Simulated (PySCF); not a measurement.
Symmetry of computed structures. The calculation used PBE0-D3(BJ)/def2-SVP geometry optimisation, gas phase (PySCF). The symmetry is that of the one conformer found, every atom within 0.08 Å of its image; none is proved a minimum here. The geometries of the anions come from a basis without diffuse functions.

**Question.** What symmetry has `[CH3:1][CH2:2][CH2:3][CH2:4][Br:5]` with C1–C2–C3–C4 180°, C2–C3–C4–Br5 180°?

**Answer.** Cs; near-prolate asymmetric top; symmetry number 1; 2 operations, which sort the 14 atoms into 10 sets; dipole 2.16 D, in the ab plane, which is the mirror; A, B, C = 15986, 913.6, 883.3 MHz.

**Question.** Point group, rotor type and polarity of `[AlH4-]`?

**Answer.** Td; spherical top; symmetry number 12; 24 operations, which sort the 5 atoms into 2 sets; dipole about the centre of mass forbidden by symmetry (computed 0.00 D); A, B, C = 69021, 69005, 69001 MHz.

**Question.** Point group, rotor type and polarity of `[O:1]=[C:2]([OH:3])[c:4]1[cH:5][cH:6][cH:7][o:8]1` with O1–C2–O3–H 0°, O1–C2–C4–C5 -179°?

**Answer.** Cs; asymmetric top; symmetry number 1; 2 operations, which sort the 12 atoms into 12 sets; dipole 2.57 D, in the ab plane, which is the mirror.

**Question.** `CCBr` (ethyl bromide): symmetry, top, dipole?

**Answer.** Cs; near-prolate asymmetric top; symmetry number 1; 2 operations, which sort the 8 atoms into 6 sets; dipole 2.02 D, in the ab plane, which is the mirror; A, B, C = 30409, 3790, 3520 MHz.

**Question.** `[CH3:1][Se:2][Se:3][CH3:4]` with C1–Se2–Se3–C4 88°, H–C1–Se2–Se3 58° (nearest H), H–C4–Se3–Se2 56° (nearest H): symmetry, top, dipole?

**Answer.** C2; near-prolate asymmetric top; symmetry number 2; 2 operations, which sort the 10 atoms into 5 sets; this conformer is chiral (no improper operation); dipole 1.85 D, along b, the twofold axis; A, B, C = 5201, 1462, 1416 MHz; heavy atoms equivalent by symmetry: C1/C4, Se2/Se3.

**Question.** What symmetry has `[CH3:1][C:2]1([CH3:3])[CH2:4][CH2:5][CH2:6][CH2:7][CH2:8]1` with C1–C2–C4–C5 172°, C2–C4–C5–C6 -55°, C4–C5–C6–C7 54°, C5–C6–C7–C8 -54° (1,1-dimethylcyclohexane)?

**Answer.** Cs; asymmetric top; symmetry number 1; 2 operations, which sort the 24 atoms into 16 sets; dipole 0.09 D; heavy atoms equivalent by symmetry: C4/C8, C5/C7.

**Question.** Point group, rotor type and polarity of `[CH3:1][c:2]1[cH:3][cH:4][c:5]([F:6])[cH:7][cH:8]1` with H–C1–C2–C3 -31° (nearest H)?

**Answer.** Cs; asymmetric top; symmetry number 1; 2 operations, which sort the 15 atoms into 10 sets; dipole 1.77 D, in the ac plane, which is the mirror.

**Question.** `Fc1ccc(Br)cc1`: symmetry, top, dipole?

**Answer.** C2v; near-prolate asymmetric top; symmetry number 2; 4 operations, which sort the 12 atoms into 8 sets; dipole 0.24 D, along a, the twofold axis; A, B, C = 5665, 621.6, 560.1 MHz.

Timing: 8 timed runs behind this (PBE0-D3(BJ)/def2-SVP geometry optimisation; inputs of 5 to 24 atoms) took 1 to 80 s of wall time each (median 48 s), on one thread of Intel Xeon at 2.3 GHz (where recorded). Some hosts were shared with other jobs.
